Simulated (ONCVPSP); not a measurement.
## Cs (Z = 55) ONCV: all-electron and pseudo phase curves

```json
{"Element": "caesium (Cs)", "Generator": "ONCVPSP 4.0.1", "Type": "optimised norm-conserving Vanderbilt (ONCV)", "Functional": "LDA (Perdew-Wang 92)", "Relativity": "scalar-relativistic", "Frozen core": "[Kr] 4d10", "Valence charge": "9", "Reference configuration": "5s2 5p6 5d0.5 6s0.5", "Partial waves": "5s+6s: rc 3.25 bohr, ncon 4, nbas 7, qcut 4.8 1/bohr, 2 projectors; 5p: rc 2.55 bohr, ncon 4, nbas 7, qcut 6.9 1/bohr, 2 projectors, debl 3.9 Ha; 5d: rc 3.65 bohr, ncon 4, nbas 7, qcut 2.5 1/bohr, 2 projectors, debl 1.6 Ha", "Local potential": "polynomial inside 2.00 bohr (lpopt 3, dvloc0 0 Ha)", "Core correction": "polynomial model core, fcfact 0.45"}
```

The phase is arctan(r·R′/R) of the radial function R(r), unwrapped; energies in Ha, scanned from -2 to 5 Ha. A pole is an energy at which the radial function vanishes at the test radius. The pseudo phase is shifted by a multiple of π to meet the all-electron one at the reference energy, and phase errors are pseudo minus all-electron; the curves can meet again beyond the range given. Levels narrower than the energy grid can be missing from the lists of poles.

**Question.** For each channel, where are the poles, and over which energies does the pseudopotential scatter like the atom?

**Answer.**

| channel | radius (bohr) | reference energy (Ha) | poles, all-electron | poles, pseudo | unbroken range about the reference energy with phases within 0.05 rad | phase error 1 Ha above the reference energy (rad) |
| --- | --- | --- | --- | --- | --- | --- |
| s | 3.30 | -0.08 | -0.94, 1.33, 4.71 | -0.94, 1.31, 2.96 | below 2.0 | -0.002 |
| p | 2.58 | -0.50 | -0.00, 4.07 | -0.00, 4.07 | the whole range | -0.001 |
| d | 3.70 | -0.02 | 0.32, 2.06, 4.80 | 0.32, 2.07, 4.04 | below 2.9 | +0.030 |

Phases in the d channel:

| E (Ha) | all-electron | pseudo |
| --- | --- | --- |
| -1.98 | 1.411 | 1.411 |
| -1.80 | 1.402 | 1.402 |
| -1.62 | 1.391 | 1.391 |
| -1.44 | 1.377 | 1.377 |
| -1.26 | 1.360 | 1.360 |
| -1.08 | 1.338 | 1.338 |
| -0.90 | 1.308 | 1.308 |
| -0.72 | 1.262 | 1.263 |
| -0.54 | 1.187 | 1.187 |
| -0.36 | 1.027 | 1.028 |
| -0.18 | 0.492 | 0.493 |
| 0.00 | -0.929 | -0.929 |
| 0.18 | -1.425 | -1.425 |
| 0.36 | -1.607 | -1.606 |
| 0.54 | -1.748 | -1.745 |
| 0.72 | -1.963 | -1.956 |
| 0.90 | -2.673 | -2.644 |
| 1.08 | -4.032 | -4.021 |
| 1.26 | -4.410 | -4.409 |
| 1.44 | -4.543 | -4.543 |
| 1.62 | -4.613 | -4.613 |
| 1.80 | -4.660 | -4.660 |
| 1.98 | -4.697 | -4.696 |
| 2.16 | -4.730 | -4.728 |
| 2.34 | -4.764 | -4.760 |
| 2.52 | -4.803 | -4.796 |
| 2.70 | -4.857 | -4.843 |
| 2.88 | -4.953 | -4.921 |
| 3.06 | -5.208 | -5.105 |
| 3.24 | -6.432 | -6.019 |
| 3.42 | -7.417 | -7.401 |
| 3.60 | -7.625 | -7.660 |
| 3.78 | -7.708 | -7.760 |
| 3.96 | -7.754 | -7.826 |
| 4.14 | -7.785 | -7.892 |
| 4.32 | -7.808 | -8.004 |
| 4.50 | -7.827 | -8.507 |
| 4.68 | -7.844 | -10.516 |
| 4.86 | -7.859 | -10.781 |

Timing: the ONCVPSP run behind this took 6.8 s of wall time on one thread (processor not recorded).
